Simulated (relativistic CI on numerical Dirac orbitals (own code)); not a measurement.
## Slater and spin-orbit integrals, Ac LXXVI

Method of calculation: Dirac-Coulomb-Breit CI, KLI orbitals optimised for each configuration, a model potential for QED, unscaled Slater integrals (own radial code, finite nucleus).

Slater integrals F^k, G^k are unscaled and averaged over j, outside the closed core [Ne]; ζ comes from projecting the Hamiltonian with its Breit term on Σ l·s of the shell.

- 3s²3p²: F^2(3p,3p) = 670810, ζ(3p) = 4.7746e+06 cm⁻¹; <r>(3p) = 0.1435, <r^2>(3p) = 0.02399 (bohr units).
- 3s²3p3d: ζ(3p) = 4.7728e+06, F^2(3p,3d) = 681210, G^1(3p,3d) = 704370, G^3(3p,3d) = 475640, ζ(3d) = 615560 cm⁻¹; <r>(3p) = 0.1436, <r^2>(3p) = 0.02401, <r>(3d) = 0.1286, <r^2>(3d) = 0.01905 (bohr units).
- 3s3p³: F^2(3p,3p) = 670680, G^1(3s,3p) = 863040, ζ(3p) = 4.7748e+06 cm⁻¹; <r>(3s) = 0.1439, <r^2>(3s) = 0.02379, <r>(3p) = 0.1436, <r^2>(3p) = 0.024 (bohr units).

Averages of the first 10 configurations, taken without configuration mixing, which lowers the lowest level and can move excited configurations by several eV; other configurations of the list can lie among them:

```
Configuration  Parity  States  Average energy above the lowest level (eV)
       3s²3p²    even      15                                      1180.6
      3s²3p3d     odd      60                                      1880.9
        3s3p³     odd      40                                      2012.0
       3s²3d²    even      45                                      2592.7
          3p⁴    even      15                                      2873.3
      3s3p²3d    even     300                                      2699.2
       3p²3d²    even     675                                      4233.3
      3s3p3d²     odd     540                                      3398.0
        3p³3d     odd     200                                      3547.6
      3s²3d4s    even      20                                      6045.6
```

The run behind this took 0.49 s of wall time on one thread (processor not recorded).
